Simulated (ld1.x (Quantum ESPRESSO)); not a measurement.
**Configuration tests for uranium (TM)**

```
Element                 : U (Z = 92)
Generator               : ld1.x (Quantum ESPRESSO) 7.5
Type                    : norm-conserving Troullier–Martins (Kleinman–Bylander form)
Functional              : PBE
Relativity              : scalar-relativistic
Frozen core             : [Rn]
Valence charge          : 6
Reference configuration : 5f3 6d1 7s2 7p0
Partial waves           : 7s (bound): rc 3.45 bohr; 7p (bound, empty): rc 3.45 bohr; 6d (bound): rc 4.00 bohr; 5f (bound): rc 1.70 bohr
Local potential         : all-electron potential smoothed inside 2.30 bohr (lloc = -2)
Core correction         : a·sin(br)/r model core inside 1.25 bohr
```

Energies are relative to the spin-unpolarised reference configuration 5f3 6d1 7s2 7p0; without spin polarisation the order of configurations can differ from experiment. Not all tests gave a result: 1 of 7 tests not solved or not reliable. Left out of the table: 5f2 6d2 7s2 7p0 (solver errors, printed error -160 eV). The frozen-core shift is the all-electron ΔE with the core orbitals held at their reference shape minus the fully relaxed ΔE.

(1) Give the all-electron excitation energy and the error of the potential for: 5f3 6d1 7s1 7p0; 5f3 6d1 7s0 7p0; 5f3 6d0 7s0 7p0; 5f3 6d2 7s0 7p0; 5f4 6d0 7s1 7p0; 5f3 6d1 7s0 7p2.

Levels in the configuration 5f3 6d2 7s0 7p0:

| level | all-electron (eV) | pseudo (eV) |
| --- | --- | --- |
| 5f | -8.196 | -7.956 |
| 6d | -7.096 | -7.079 |

Note: ghost states, extra bound levels that the all-electron valence spectrum of the same l lacks: s at -21.2 eV, p at -3.6 eV. A true bound ghost makes a file unfit for plane-wave use.

## Answers

(1)

| valence configuration | charge | ΔE all-electron (eV) | error AE − PS (meV) | frozen-core shift (meV) |
| --- | --- | --- | --- | --- |
| 5f3 6d1 7s1 7p0 | +1 | 6.706 | -13 | +9.5 |
| 5f3 6d1 7s0 7p0 | +2 | 18.754 | -70 | +56 |
| 5f3 6d0 7s0 7p0 | +3 | 36.900 | -277 | +316 |
| 5f3 6d2 7s0 7p0 | +1 | 8.219 | -48 | +13 |
| 5f4 6d0 7s1 7p0 | +1 | 6.098 | -418 | +265 |
| 5f3 6d1 7s0 7p2 | 0 | 6.559 | -74 | +22 |

These tests converged, but a pseudo level misses the all-electron one widely, so the file describes the atom poorly there or has found another state: 5f3 6d0 7s0 7p0: empty 7s by 2.8 eV (a node warning on the way).

Run time: the calculation behind this took 3.6 s on one thread (processor not recorded).
